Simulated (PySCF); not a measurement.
# Electronic absorption of (Me)3Hf-S-SiH3

(Me)3Hf-S-SiH3, C3H12HfSSi (singlet state).
Geometry (PBE0-D3(BJ)/def2-SVP, Å), atoms numbered from 1 in this order:
```xyz
18
C3H12HfSSi angstrom
Hf     0.1790    0.0659    0.4771
C      1.2450   -1.5361   -0.6010
C      1.3908    0.5198    2.2594
C      0.2093    1.8895   -0.7655
S     -2.0898   -0.6104    1.1951
Si    -2.6512   -0.8076   -0.8491
H      1.3735   -1.3063   -1.6744
H      2.2547   -1.6592   -0.1649
H      0.7356   -2.5141   -0.5298
H      2.3364    1.0325    2.0039
H      1.6546   -0.3972    2.8180
H      0.8390    1.1795    2.9552
H     -0.7355    2.4605   -0.7113
H      0.4014    1.6712   -1.8318
H      1.0174    2.5585   -0.4118
H     -3.7169    0.1598   -1.2380
H     -1.4250   -0.4917   -1.6710
H     -3.0746   -2.1975   -1.1822
```

Theory: TDDFT CAM-B3LYP/def2-SVPD, vertical, gas phase, core orbitals frozen in the response, def2 core potentials past Kr (PySCF 2.14.0, density-fitted response routines). Spin–orbit coupling is left out.

```json
{"state": "S1", "E (eV)": "4.93", "ν̃ (cm⁻¹)": "39770", "f": "0.0005", "main configurations (H = HOMO, L = LUMO)": "H→L (53%), H-2→L (32%)"}
{"state": "S2", "E (eV)": "5.08", "ν̃ (cm⁻¹)": "40930", "f": "0.0013", "main configurations (H = HOMO, L = LUMO)": "H-1→L (67%), H-2→L+1 (11%), H→L+1 (10%)"}
{"state": "S3", "E (eV)": "5.15", "ν̃ (cm⁻¹)": "41570", "f": "0.0000", "main configurations (H = HOMO, L = LUMO)": "H-1→L+1 (89%)"}
{"state": "S4", "E (eV)": "5.24", "ν̃ (cm⁻¹)": "42300", "f": "0.0001", "main configurations (H = HOMO, L = LUMO)": "H→L+1 (37%), H-2→L+1 (36%), H-1→L (22%)"}
{"state": "S5", "E (eV)": "5.37", "ν̃ (cm⁻¹)": "43280", "f": "0.0000", "main configurations (H = HOMO, L = LUMO)": "H-2→L (46%), H→L (38%)"}
{"state": "S6", "E (eV)": "5.64", "ν̃ (cm⁻¹)": "45480", "f": "0.0021", "main configurations (H = HOMO, L = LUMO)": "H-3→L (79%)"}
{"state": "S7", "E (eV)": "5.70", "ν̃ (cm⁻¹)": "46000", "f": "0.0010", "main configurations (H = HOMO, L = LUMO)": "H→L+2 (45%), H-2→L+2 (25%), H-2→L (11%)"}
{"state": "S8", "E (eV)": "5.77", "ν̃ (cm⁻¹)": "46560", "f": "0.013", "main configurations (H = HOMO, L = LUMO)": "H-1→L+2 (53%), H→L+1 (16%), H-2→L+1 (10%)"}
{"state": "S9", "E (eV)": "5.84", "ν̃ (cm⁻¹)": "47090", "f": "0.0029", "main configurations (H = HOMO, L = LUMO)": "H-3→L+1 (86%)"}
{"state": "S10", "E (eV)": "5.88", "ν̃ (cm⁻¹)": "47460", "f": "0.022", "main configurations (H = HOMO, L = LUMO)": "H-2→L+1 (31%), H→L+1 (25%), H-1→L+2 (20%)"}
```

Triplets, Tamm–Dancoff:

| state | E (eV) | λ (nm) | main configurations (H = HOMO, L = LUMO) |
| --- | --- | --- | --- |
| T1 | 4.68 | 264.8 | H→L (44%), H-2→L (38%) |
| T2 | 4.74 | 261.7 | H-1→L (84%) |
| T3 | 4.83 | 256.6 | H→L+1 (49%), H-2→L+1 (37%) |
| T4 | 4.87 | 254.7 | H-1→L+1 (85%) |

The lowest singlet lies at 4.93 eV (251 nm, ultraviolet) and is very weak; its leading configuration is HOMO→LUMO (53%). The most intense listed level is S10 at 5.88 eV (211 nm, f = 0.022), 0.95 eV above S1. It is the last of those listed, so stronger ones may follow. For S1 the Löwdin share of hafnium is 11% in HOMO and 60% in LUMO; for S10 the Löwdin share of hafnium is 26% in HOMO-2 and 63% in LUMO+1. Weighted by f, the mean energy of these states is 5.79 eV. Of the 10 states listed, 2 reach f = 0.01 and 3 stay under 0.0005. The window holds the lowest 10 singlets.

The TDDFT CAM-B3LYP/def2-SVPD run behind this (18 atoms in its input) took 93 s of wall time on one thread of Intel Xeon Platinum 8259CL, with a peak memory of 1.4 GiB. The host was shared with other jobs.
